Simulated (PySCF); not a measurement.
Isomers of C8H12. Method used: PySCF, TDDFT PBE0/def2-SVPD, vertical, gas phase, core orbitals frozen in the response. Geometries: GFN2-xTB; one conformer of each isolated species. Triplets are in the Tamm–Dancoff approximation.

**Question.** Rank by computed lowest singlet excitation energy, highest first.
A. `C=CCCC=C1CC1`
B. `CCC#C/C=C/CC`
C. `CCC1=CC=CCC1`
D. `CC1(C)C=CC=C1C`
E. `C=C/C=C\[C@H](C)C=C`
F. `C=C/C=C/CCC=C`

**Answer.** A (6.36 eV), F (5.61 eV), E (5.42 eV), B (5.29 eV), D (4.89 eV), C (4.68 eV).

```json
{"SMILES": "C=CCCC=C1CC1", "S1 (eV)": "6.36", "f (S1)": "0.085", "first f ≥ 0.01 (nm)": "195", "T1 (eV)": "4.36", "gap (eV)": "7.23", "S1 mainly": "H→L (75%)"}
{"SMILES": "C=C/C=C/CCC=C", "S1 (eV)": "5.61", "f (S1)": "0.726", "first f ≥ 0.01 (nm)": "221", "T1 (eV)": "3.17", "gap (eV)": "5.84", "S1 mainly": "H→L (88%)"}
{"SMILES": "C=C/C=C\\[C@H](C)C=C", "S1 (eV)": "5.42", "f (S1)": "0.751", "first f ≥ 0.01 (nm)": "229", "T1 (eV)": "3.12", "gap (eV)": "5.72", "S1 mainly": "H→L (91%)"}
{"SMILES": "CCC#C/C=C/CC", "S1 (eV)": "5.29", "f (S1)": "0.002", "first f ≥ 0.01 (nm)": "228", "T1 (eV)": "3.39", "gap (eV)": "5.99", "S1 mainly": "H-1→L (97%)"}
{"SMILES": "CC1=CC=CC1(C)C", "S1 (eV)": "4.89", "f (S1)": "0.090", "first f ≥ 0.01 (nm)": "253", "T1 (eV)": "2.97", "gap (eV)": "5.62", "S1 mainly": "H→L (98%)"}
{"SMILES": "CCC1=CC=CCC1", "S1 (eV)": "4.68", "f (S1)": "0.184", "first f ≥ 0.01 (nm)": "265", "T1 (eV)": "2.83", "gap (eV)": "5.38", "S1 mainly": "H→L (98%)"}
```

H and L stand for HOMO and LUMO.

- `C=CCCC=C1CC1`: Löwdin shares by element: HOMO carbon 72% or more (atoms not listed hold the other 29%); LUMO carbon 61% or more (atoms not listed hold the other 39%).
- `C=C/C=C/CCC=C`: Löwdin shares by element: HOMO carbon 80% or more (atoms not listed hold the other 20%); LUMO carbon 78% or more (atoms not listed hold the other 22%).
- `C=C/C=C\[C@H](C)C=C`: Löwdin shares by element: HOMO carbon 80% or more (atoms not listed hold the other 20%); LUMO carbon 72% or more (atoms not listed hold the other 28%).
- `CCC#C/C=C/CC`: Löwdin shares by element: HOMO carbon 81% or more (atoms not listed hold the other 19%); LUMO carbon 74% or more (atoms not listed hold the other 26%).
- `CC1=CC=CC1(C)C`: Löwdin shares by element: HOMO carbon 81% or more (atoms not listed hold the other 19%); LUMO carbon 71% or more (atoms not listed hold the other 29%).
- `CCC1=CC=CCC1`: Löwdin shares by element: HOMO carbon 75% or more (atoms not listed hold the other 25%); LUMO carbon 73% or more (atoms not listed hold the other 27%).

Timing: 6 timed runs behind this (TDDFT PBE0/def2-SVPD; inputs of 20 atoms) needed 43 to 83 s of wall time each (median 52 s), on one thread of various Arm Neoverse and Intel Xeon processors. The hosts were shared with other jobs.
